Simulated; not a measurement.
C nanocrystals, cubic, H-capped: PBE0-D4/def2-SVP single points on relaxed structures, gas phase. Binding counts from free atoms in the multiplicity of their measured ground term, without zero-point energy. The structures are stationary points that may keep the symmetry of their start.

```csv
species,atoms,state,geometry,HOMO (eV),LUMO (eV),gap (eV),binding per atom (eV),point group (within 0.1 Å)
"C6H12, rod",18,singlet,PBE0-D4/def2-SVP,-8.34,1.74,10.09,4.34,D3d
C10H16,26,singlet,PBE-D4/def2-SVP,-7.81,1.26,9.06,4.61,Td
C14H20,34,singlet,PBE-D4/def2-SVP,-7.45,1.25,8.70,4.76,D3d
C22H28,50,singlet,PBE-D4/def2-SVP,-7.09,1.22,8.31,4.93,C3v
C35H36,71,singlet,PBE-D4/def2-SVP,-6.69,1.00,7.68,5.22,Td
C44H42,86,singlet,r2SCAN-D4/def2-SVP,-6.38,1.05,7.44,5.32,D3d
C68H66,134,singlet,r2SCAN-D4/def2-SVP,-6.00,1.28,7.28,5.29,–
```

The gap (eV) runs from 7.28 (C68H66) to 10.09 (C6H12, rod). It falls with size. The binding per atom (eV) runs from 4.34 (C6H12, rod) to 5.32 (C44H42). It doesn't follow size steadily.

Run times: 26 of the runs behind this (inputs of 18 to 134 atoms) needed 2 to 66 s of wall time each (median 17 s), on 2 to 11 threads of AMD EPYC 7R13 or Arm Neoverse V1, plus one NVIDIA H100 GPU for 23 of the runs. The hosts and some GPUs were shared, so the times are rough. The program was a development build.
